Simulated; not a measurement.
Reactions of `C[S][Mg][OH]`.

Isolated molecules relaxed with PBE0-D4/def2-TZVP; ΔE leaves out vibrations. CBS: MP2 limit from def2 TZ/QZ plus the TZ coupled-cluster correction, frozen cores. This one scheme is used for every species. DFT in def2-TZVPP. Triplets are unrestricted, without spin–orbit coupling. For Ga, Mg outer-core shells are correlated without core-valence functions, which leaves a few kJ/mol of doubt a bond. Scalar relativity is left out up to krypton. Each species was taken in one conformer, which may not be the lowest.

| reaction | r2SCAN-D4 (kJ/mol) | LDA (SPW92) (kJ/mol) | revPBE-D4 (kJ/mol) | ωB97M-V (kJ/mol) |
| --- | --- | --- | --- | --- |
| `C[S][Mg][OH]` + NH₃ → `[NH2][Mg][OH]` + CH₃SH | 61 | 57 | 61 | 58 |
| `C[S][Mg][OH]` + `O[SiH3]` → `[OH][Mg][O][SiH3]` + CH₃SH | -40 | -32 | -32 | -39 |
| `C[S][Mg][OH]` + HCl → `C[S][Mg][Cl]` + H₂O | -84 | -78 | -83 | -83 |
| `C[S][Mg][OH]` + H₂S → `[OH][Mg][SH]` + CH₃SH | -21 | -20 | -18 | -20 |
| `C[S][Mg][OH]` + `O[SiH3]` → `C[S][Mg][O][SiH3]` + H₂O | -35 | -31 | -35 | -34 |
| `C[S][Mg][OH]` → `[CH2]` (triplet) + `[OH][Mg][SH]` | 379 | 472 | 400 | 404 |
| `C[S][Mg][OH]` + `[OH][Ga]([OH])[Cl]` → `C[S][Mg][Cl]` + `[OH][Ga]([OH])[OH]` | -23 | -22 | -23 | -22 |
| `C[S][Mg][OH]` + NH₃ → `C[S][Mg][NH2]` + H₂O | 64 | 57 | 58 | 62 |
| `C[S][Mg][OH]` → `C[O][Mg][SH]` | 22 | 20 | 27 | 23 |
| `C[S][Mg][OH]` + H₂ → `[OH][MgH]` + CH₃SH | 94 | 80 | 90 | 84 |

Question: Give the CCSD(T)/CBS values in the same order. (Estimate.)

Answer: The calculation gave: 60, -44, -82, -19, -42, 403, -23, 61, 26, 94 kJ/mol.

Largest T1 diagnostic: 0.014, for `[OH][Ga]([OH])[OH]`.

Wall times of runs on species here (2 to 11 atoms): revPBE-D4/def2-TZVPP single point (19 runs), 0.1 to 3.8 s each on 2 to 4 threads; PBE0-D4/def2-TZVP vibrational analysis (19 runs), 0.15 s to 2.8 min each on 2 to 4 threads, plus one NVIDIA H100 GPU for one of the runs. They ran on various AMD EPYC, Arm Neoverse and Intel Xeon processors (where recorded). Some hosts and some GPUs were shared, and the program was a development build.
